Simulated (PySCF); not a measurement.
Several structures and their simulated spectra, in scrambled order.

A. SMILES N/N=C(/C=C)CC(C)(C)C
B. SMILES C#CC/P=C/C=C
C. SMILES Fc1cn[nH]c1

Spectrum 1. ¹H NMR (400 MHz, computed): δ 10.23 (m, 1H), 7.30 (m, 1H), 5.66 (m, 1H), 5.62 (m, 1H), 2.93 (m, 2H), 1.60 (t, 1H). ¹³C{¹H} NMR (computed): δ 206.8 (CH), 146.7 (CH), 127.7 (CH2), 87.2 (C), 76.3 (CH), 20.7 (CH2).

Spectrum 2. ¹H NMR (400 MHz, computed): δ 6.77 (m, 1H), 5.47 (br s, 2H), 5.36 (m, 1H), 5.28 (m, 1H), 2.10 (s, 2H), 0.99 (s, 9H). ¹³C{¹H} NMR (computed): δ 151.3 (CH), 146.2 (C), 116.1 (CH2), 36.3 (C), 35.7 (CH2), 33.2 (CH3).

Spectrum 3. ¹H NMR (400 MHz, computed): δ 9.17 (br s, 1H), 7.56 (d, J = 4.8 Hz, 1H), 7.35 (d, J = 5.1 Hz, 1H). ¹³C{¹H} NMR (computed): δ 160.9 (C, d, J = 318.5 Hz), 130.8 (CH, d, J = 7.3 Hz), 117.4 (CH, d, J = 24.4 Hz).

- B3LYP/pcJ-1 coupling constants
- GFN2-xTB structure
- shielding tensors at PBE0/pcSseg-1 (GIAO)
- code: PySCF
- one conformer, non-relativistic Hamiltonian, no solvent, one averaged value for each set of equivalent atoms

δ = σ(ref) − σ, references computed at the same level: TMS for ¹H and ¹³C. Multiplet labels drop J under 1 Hz and among equivalent protons, and merge close values. Unscaled 3J(H,H) run several per cent high. Splittings of carbon signals by F and P are missing where no couplings were computed. Where no couplings were computed, multiplicities follow the n + 1 count of equivalent neighbours, and m marks all less simple cases (inequivalent or close neighbours, rings, F or P nearby). One-bond C–F couplings are unscaled and too large by tens of Hz. Shifts are as computed. Against solution values, carbons near 30 ppm lie about +3 ppm off and those near 130 ppm about +5 ppm. Of 1211 compounds with measured shifts, 218 miss one by over three times the rms of a fit or turn the order of signals round; such compounds aren't used in these exercises. OH and NH positions are gas-phase values without hydrogen bonding to other molecules.

Q: Match each spectrum to its structure.

A: 1–B, 2–A, 3–C.

- Spectrum 1 (B): 6 ¹³C signals; δC 146.7 is an alkene CH; δC 127.7 is a terminal =CH2 carbon.
- Spectrum 2 (A): 6 ¹³C signals; δC 151.3 is an alkene CH; δC 116.1 is a terminal =CH2 carbon.
- Spectrum 3 (C): 3 ¹³C signals; δC 160.9 is an aromatic carbon bearing fluorine; δH 9.17 is the hydrogen on a pyrrole-type ring nitrogen.

Wall-clock times: PBE0/pcSseg-1 NMR shielding (3 runs, 9 to 26 atoms), 12 to 75 s each; B3LYP/pcJ-1 indirect spin-spin coupling (9 atoms), 33 s. They ran on one thread of Arm Neoverse N1 or Arm Neoverse V1 (where recorded). Each time covers all that its run computed. Some hosts were shared with other jobs, which can slow a run.
